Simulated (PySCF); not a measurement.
Species: C₂H₄O₃S₂.
Atom-mapped SMILES: `[CH3:1][C:2](=[S:3])[S:4](=[O:5])(=[O:6])[OH:7]` (hydrogens: H8, H9, H10 on C1; H11 on O7)

Theory: core-valence-separated Tamm–Dancoff BHandHLYP/aug-pcX-1 (pcseg-1 on H, def2-SVPD on S) in PySCF, non-relativistic, gas phase, PBE0-D3(BJ)/def2-SVP geometry.

Computed carbon K-edge spectrum, Gaussian lines of 0.8 eV full width, highest printed point 100; it ends one width below the last computed root. The energies are unshifted.

photon energy (eV), absorption and a bar:
```
    281.4          2 #
    281.6          8 ##
    281.8         22 #######
    282.0         46 ##############
    282.2         68 ####################
    282.4         70 #####################
    282.6         52 ################
    282.8         27 ########
    283.0         10 ###
    283.2          3 #
    283.4          1 
    283.6          0 
    283.8          0 
    284.0          0 
    284.2          0 
    284.4          0 
    284.6          0 
    284.8          0 
    285.0          0 
    285.2          0 
    285.4          0 
    285.6          1 
    285.8          4 #
    286.0          8 ###
    286.2         16 #####
    286.4         28 ########
    286.6         45 ##############
    286.8         65 ###################
    287.0         83 #########################
    287.2         96 #############################
    287.4        100 ##############################
    287.6         91 ###########################
    287.8         71 #####################
    288.0         50 ###############
    288.2         34 ##########
```

Q: Where are the maxima, and which lines make them up?

A: 2 maxima:
- 282.3 eV: C2 (thiocarbonyl carbon), 282.32 eV, f = 0.071, 1s→π*, 100 % of the height at the exact maximum
- 287.4 eV: C2 (thiocarbonyl carbon), 287.55 eV, f = 0.060, 54 % of the height at the exact maximum; C1 (methyl carbon), 287.07 eV, f = 0.035, 23 % of the height at the exact maximum; C1 (methyl carbon), 287.39 eV, f = 0.014, 15 % of the height at the exact maximum

Further lines of some strength in the range: C1, 286.28 eV, f = 0.009; C1, 286.79 eV, f = 0.027; C1, 288.18 eV, f = 0.015.

Roots within 0.03 eV on the same or equivalent atoms count as one line; shares under 12 % aren't listed.

Vibrational structure and lifetime widths aren't in the curve. The ionisation threshold wasn't computed; near and above it a finite basis only mimics Rydberg series and continuum.

Time: 21 s; peak memory 0.88 GiB. Hardware: Arm Neoverse V1, one thread, no GPU, on a shared host.

The values belong to the conformer `[CH3:1][C:2](=[S:3])[S:4](=[O:5])(=[O:6])[OH:7]`: C1–C2–S4–O5 36°, H–O7–S4–C2 -97°.
